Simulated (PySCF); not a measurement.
Am⁶⁹⁺: ionisation energy

Am⁶⁹⁺ [Ar] 3d8 (3F) → Am⁷⁰⁺ [Ar] 3d7 (4F), as a difference of total energies. Calculation: PySCF 2.14, in an uncontracted even-tempered set (17 s from 22 bohr⁻², ratio 2.5; 13 p from 29 bohr⁻², ratio 2.5; 7 d from 29 bohr⁻², ratio 2.5; 4 f from 110 bohr⁻², ratio 2.7; 3 g from 170 bohr⁻², ratio 2.7); the spin-free X2C one-electron Hamiltonian (Gaussian nucleus). Correlated levels: outer shells: [Ne] frozen; virtual orbitals above 40 to 60 times the deepest correlated orbital energy dropped. The calculations carry no spin-orbit coupling.

```tsv
method	ionisation energy (eV)
UHF	8488.7
LDA	8487.1
PBE	8487.6
PBE0	8488.4
r2SCAN	8490.6
BLYP	8487.7
BHandHLYP	8489.1
MP2 (outer shells)	8490.2
SCS-MP2 (outer shells)	8490.2
```

Spin-orbit coupling is strong in these open shells (close to jj coupling). The scalar numbers leave it out and a first-order estimate fails, so it can dominate the gap to the real levels.

Breit and QED terms and the two-electron picture change are absent.

For comparison: 8390 ± 50 eV (theoretical estimate listed by NIST; NIST Atomic Spectra Database, ionization energies).
